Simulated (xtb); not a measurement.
xtb input (GFN2-xTB):

```bash
xtb mol.xyz --gfn 2 --sp --chrg 1 --uhf 1
```
mol.xyz:
```
10

C      0.00079133     1.31838480     0.25090871
C     -1.14803330     0.29356487     0.21813347
S     -0.00082143    -1.02849276    -0.37741339
C      1.14874706     0.29267735     0.21555319
H      0.00201726     1.98981929     1.11119910
H      0.00000531     1.92193042    -0.65634690
H     -1.96942924     0.50863668    -0.46145987
H     -1.54453009     0.05090772     1.20350364
H      1.96877993     0.50711489    -0.46588418
H      1.54726917     0.04971300     1.20003021
```

Output:

```
-----------------------------------------------------------
     |                   =====================                   |
     |                           x T B                           |
     |                   =====================                   |
     |                         S. Grimme                         |
     |          Mulliken Center for Theoretical Chemistry        |
     |                    University of Bonn                     |
      -----------------------------------------------------------

   xtb is free software: you can redistribute it and/or modify it under
   the terms of the GNU Lesser General Public License as published by
   the Free Software Foundation, either version 3 of the License, or
   (at your option) any later version.

   xtb is distributed in the hope that it will be useful,
   but WITHOUT ANY WARRANTY; without even the implied warranty of
   MERCHANTABILITY or FITNESS FOR A PARTICULAR PURPOSE.  See the
   GNU Lesser General Public License for more details.

   Cite this work as:
   * C. Bannwarth, E. Caldeweyher, S. Ehlert, A. Hansen, P. Pracht,
     J. Seibert, S. Spicher, S. Grimme, WIREs Comput. Mol. Sci., 2020, 11,
     e01493. DOI: 10.1002/wcms.1493

   for GFN2-xTB:
   * C. Bannwarth, S. Ehlert and S. Grimme., J. Chem. Theory Comput., 2019,
     15, 1652-1671. DOI: 10.1021/acs.jctc.8b01176
   for GFN1-xTB:
   * S. Grimme, C. Bannwarth, P. Shushkov, J. Chem. Theory Comput., 2017,
     13, 1989-2009. DOI: 10.1021/acs.jctc.7b00118
   for GFN0-xTB:
   * P. Pracht, E. Caldeweyher, S. Ehlert, S. Grimme, ChemRxiv, 2019, preprint.
     DOI: 10.26434/chemrxiv.8326202.v1
   for GFN-FF:
   * S. Spicher and S. Grimme, Angew. Chem. Int. Ed., 2020, 59, 15665-15673.
     DOI: 10.1002/anie.202004239

   for ALPB and GBSA implicit solvation:
   * S. Ehlert, M. Stahn, S. Spicher, S. Grimme, J. Chem. Theory Comput.,
     2021, 17, 4250-4261. DOI: 10.1021/acs.jctc.1c00471

   for ddCOSMO and CPCM-X implicit solvation:
   * M. Stahn, S. Ehlert, S. Grimme, J. Phys. Chem. A,
     2023, XX, XXXX-XXXX. DOI: 10.1021/acs.jpca.3c04382

   for DFT-D4:
   * E. Caldeweyher, C. Bannwarth and S. Grimme, J. Chem. Phys., 2017,
     147, 034112. DOI: 10.1063/1.4993215
   * E. Caldeweyher, S. Ehlert, A. Hansen, H. Neugebauer, S. Spicher,
     C. Bannwarth and S. Grimme, J. Chem. Phys., 2019, 150, 154122.
     DOI: 10.1063/1.5090222
   * E. Caldeweyher, J.-M. Mewes, S. Ehlert and S. Grimme, Phys. Chem. Chem. Phys.
     2020, 22, 8499-8512. DOI: 10.1039/D0CP00502A

   for sTDA-xTB:
   * S. Grimme and C. Bannwarth, J. Chem. Phys., 2016, 145, 054103.
     DOI: 10.1063/1.4959605

   in the mass-spec context:
   * V. Asgeirsson, C. Bauer and S. Grimme, Chem. Sci., 2017, 8, 4879.
[...]
         :: total energy             -12.220744757827 Eh    ::
         :: gradient norm              0.039326770280 Eh/a0 ::
         :: HOMO-LUMO gap              4.110788232880 eV    ::
         ::.................................................::
         :: SCC energy               -12.359193472198 Eh    ::
         :: -> isotropic ES            0.099993970400 Eh    ::
         :: -> anisotropic ES         -0.009109444124 Eh    ::
         :: -> anisotropic XC          0.008464532281 Eh    ::
         :: -> dispersion             -0.004426219557 Eh    ::
         :: repulsion energy           0.138448714371 Eh    ::
         :: add. restraining           0.000000000000 Eh    ::
         :: total charge               1.000000000000 e     ::
         :::::::::::::::::::::::::::::::::::::::::::::::::::::

           -------------------------------------------------
          |                Property Printout                |
           -------------------------------------------------

    * Orbital Energies and Occupations

         #    Occupation            Energy/Eh            Energy/eV
      -------------------------------------------------------------
         1        2.0000           -0.9601202             -26.1262
         2        2.0000           -0.8466688             -23.0390
         3        2.0000           -0.8131017             -22.1256
         4        2.0000           -0.7697636             -20.9463
         5        2.0000           -0.7376504             -20.0725
         6        2.0000           -0.7311653             -19.8960
         7        2.0000           -0.7084208             -19.2771
         8        2.0000           -0.6938585             -18.8809
         9        2.0000           -0.6583159             -17.9137
        10        2.0000           -0.6566546             -17.8685
        11        2.0000           -0.6397718             -17.4091
        12        1.0000           -0.6001560             -16.3311 (HOMO)
        13                         -0.4490873             -12.2203 (LUMO)
        14                         -0.3710945             -10.0980
        15                         -0.2248363              -6.1181
        16                         -0.2217411              -6.0339
        17                         -0.2085447              -5.6748
        18                         -0.1661455              -4.5211
        19                         -0.1446191              -3.9353
        20                         -0.0586688              -1.5965
        21                         -0.0265377              -0.7221
        22                         -0.0166363              -0.4527
        23                         -0.0144376              -0.3929
       ...                                ...                  ...
        27                          0.1307884               3.5589
      -------------------------------------------------------------
                  HL-Gap            0.1510687 Eh            4.1108 eV
             Fermi-level           -0.5722927 Eh          -15.5729 eV

     #   Z          covCN         q      C6AA      α(0)
     1   6 C        4.165    -0.078    21.891     6.645
     2   6 C        3.846    -0.074    21.883     6.654
     3  16 S        2.300     0.419   125.120    18.826
     4   6 C        3.846    -0.074    21.883     6.654
     5   1 H        0.924     0.112     1.680     2.027
     6   1 H        0.925     0.120     1.610     1.984
     7   1 H        0.925     0.138     1.478     1.901
     8   1 H        0.925     0.149     1.395     1.847
     9   1 H        0.925     0.138     1.478     1.901
    10   1 H        0.925     0.149     1.395     1.847

 Mol. C6AA /au·bohr⁶  :       1055.683254
 Mol. C8AA /au·bohr⁸  :      31981.579415
 Mol. α(0) /au        :         50.287939

Wiberg/Mayer (AO) data.
largest (>0.10) Wiberg bond orders for each atom

 ---------------------------------------------------------------------------
     #   Z sym  total        # sym  WBO       # sym  WBO       # sym  WBO
 ---------------------------------------------------------------------------
     1   6 C    3.975 --     2 C    1.015     4 C    1.015     5 H    0.962
                             6 H    0.939
     2   6 C    3.950 --     3 S    1.072     1 C    1.015     7 H    0.935
                             8 H    0.911
     3  16 S    2.390 --     2 C    1.072     4 C    1.072
     4   6 C    3.950 --     3 S    1.072     1 C    1.015     9 H    0.935
                            10 H    0.911
     5   1 H    0.987 --     1 C    0.962
     6   1 H    0.985 --     1 C    0.939
     7   1 H    0.980 --     2 C    0.935
     8   1 H    0.976 --     2 C    0.911
     9   1 H    0.980 --     4 C    0.935
    10   1 H    0.976 --     4 C    0.911
 ---------------------------------------------------------------------------

Topologies differ in total number of bonds
Writing topology from bond orders to xtbtopo.mol

molecular dipole:
                 x           y           z       tot (Debye)
 q only:        0.000       0.060       0.126
   full:        0.000       0.079       0.150       0.431
molecular quadrupole (traceless):
                xx          xy          yy          xz          yz          zz
 q only:        2.120       0.000       0.351      -0.005       0.945      -2.471
  q+dip:        2.221      -0.001      -1.500      -0.003       0.043      -0.721
   full:        2.372      -0.001      -0.945      -0.004       0.257      -1.427

           -------------------------------------------------
          | TOTAL ENERGY              -12.220744757827 Eh   |
          | GRADIENT NORM               0.039326770280 Eh/α |
          | HOMO-LUMO GAP               4.110788232880 eV   |
           -------------------------------------------------

------------------------------------------------------------------------
------------------------------------------------------------------------
 total:
 SCF:
Note: The following floating-point exceptions are signalling: IEEE_UNDERFLOW_FLAG IEEE_DENORMAL
normal termination of xtb
```
